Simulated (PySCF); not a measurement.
**Two-component Hartree-Fock for No⁷¹⁺ (nobelium, charge +71)**

Start: [Ar] 3d10 4s2 4p1; 4p1/2 filled at m_j = +1/2. Calculated with PySCF 2.14 in an even-tempered Gaussian basis (15 s from 15 bohr⁻², ratio 2.8; 14 p from 19 bohr⁻², ratio 2.8; 8 d from 34 bohr⁻², ratio 2.8; 4 f from 76 bohr⁻², ratio 3): generalised Hartree-Fock with the X2C-1e Hamiltonian and a Gaussian nucleus; one run each with spin-orbit coupling (SO) switched off, then screened by Boettger's factors.

```tsv
spinor shell	electrons	ε, spin-free (eV)	ε, screened SO (eV)	weight of nominal j (screened SO)	rms radius, screened SO (bohr)
1s1/2	2	-155149.8	-154989.4	1.000	0.0129
2s1/2	2	-34264.8	-34211.8	1.000	0.0524
2p1/2	2	-28359.5	-33270.6	1.000	0.0434
2p3/2	4	-28359.5	-26763.3	1.000	0.0543
3s1/2	2	-12302.4	-12283.7	1.000	0.133
3p1/2	2	-10659.7	-11872.2	1.000	0.125
3p3/2	4	-10659.7	-10246.9	1.000	0.145
3d3/2	4	-9468.9	-9649.6	1.000	0.124
3d5/2	6	-9468.9	-9336.4	1.000	0.129
4s1/2	2	-5991.0	-5985.5	1.000	0.275
4p1/2	1	-5424.2	-5836.2	1.000	0.264
```

```csv
quantity,spin-free,screened SO
E (hartree),-31789.45469,-31974.03664
M_J,1/2,1/2
⟨J²⟩,1.156,0.750
⟨L²⟩,2.001,2.229
⟨S²⟩,0.750,0.978
```

Each row is a mean over spinors that exchange with the open shell spreads, by up to 12.396 eV (3p1/2).

Breit and QED terms are absent; they matter most for the inner s and p1/2 levels.

Densities and radii are taken from the X2C orbitals without a picture-change correction, which distorts them close to the nucleus.

Without spin-orbit coupling the j labels of p, d and f shells carry no meaning; the spin-free column gives the mean over the occupied spinors of each nl shell, and its ⟨J²⟩ belongs to a mixture of degenerate components.
